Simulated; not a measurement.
All-electron atom: Lu4+ in [Xe] 4f13.

All-electron calculation, scalar-relativistic Kohn-Sham, RPBE, spin-polarised, spherical densities, finite nucleus; open shells are filled with parallel spins first (spin-orbit coupling, left out, can overturn this in heavy ions); Fermi nuclear charge, rms radius 5.37 fm. Program: a radial shooting solver on a logarithmic mesh with Libxc functionals.

Energy parts (hartree):
total: -14558.7475
kinetic: 15904.1307
electron-nucleus: -35753.5916
Hartree: 5589.7568
exchange-correlation: -299.0435

Orbitals (lengths in bohr, moments of r in powers of bohr; r(90%) holds 90 % of the orbital's charge):
orbital  occ.  eigenvalue (hartree)       <r^4>  r(90%)      <r>
1s down     1             -2325.365   7.072e-07  0.0351  0.01932
1s up       1             -2325.365   7.072e-07  0.0351  0.01932
2s up       1             -397.3602   0.0001081   0.127  0.08184
2s down     1             -397.3598   0.0001081   0.127  0.08184
2p up       3             -349.8234  0.00008347   0.119  0.07292
2p down     3             -349.8231  0.00008347   0.119  0.07292
3s up       1             -91.48373    0.004024   0.312   0.2126
3s down     1             -91.46505    0.004022   0.312   0.2126
3p up       3             -77.21367    0.004286   0.318   0.2123
3p down     3             -77.19491    0.004284   0.317   0.2123
3d up       5             -60.07180    0.003334   0.299   0.1925
3d down     5             -60.05759    0.003331   0.299   0.1925
4s up       1             -19.67931     0.09627   0.686   0.4775
4s down     1             -19.64258     0.09631   0.686   0.4775
4p up       3             -14.98999      0.1279   0.737   0.5070
4p down     3             -14.95409      0.1280   0.737   0.5071
4d up       5              -8.86916      0.1937   0.819   0.5456
4d down     5              -8.83396      0.1941   0.820   0.5457
5s up       1              -3.88866       3.127    1.64    1.142
5s down     1              -3.87305       3.151    1.64    1.144
5p up       3              -2.74685       5.837    1.92    1.321
5p down     3              -2.73578       5.892    1.92    1.324
4f up       7              -2.12853      0.8666    1.15   0.6813
4f down     6              -2.09606      0.8923    1.16   0.6844

The highest occupied level is 4f down at -57.037 eV. The electron density at the nucleus is 1.178e+06 e/bohr^3 (large components only). The spin density at the nucleus is 0.388 e/bohr^3 (1s 0.004, 2s -0.310, 3s -4.519, 4s 1.519, 5s 3.695). Summed over all electrons, <r^2> = 29.13 bohr^2, which gives a Langevin (diamagnetic) susceptibility term of -23.1 x 10^-6 cm^3/mol. The density falls to 0.001 e/bohr^3 at r = 2.91 bohr. For comparison, the ionisation energy in NIST's Atomic Spectra Database is 66.8 eV (semi-empirical). In exact Kohn-Sham theory the highest level is minus the ionisation energy, but local and semilocal functionals leave it too shallow, through self-interaction and a potential that decays too fast; potentials with the right tail come closer. Spin moment in Bohr magnetons: 1.

The calculation behind this took 0.27 s of wall time on one thread (processor not recorded).
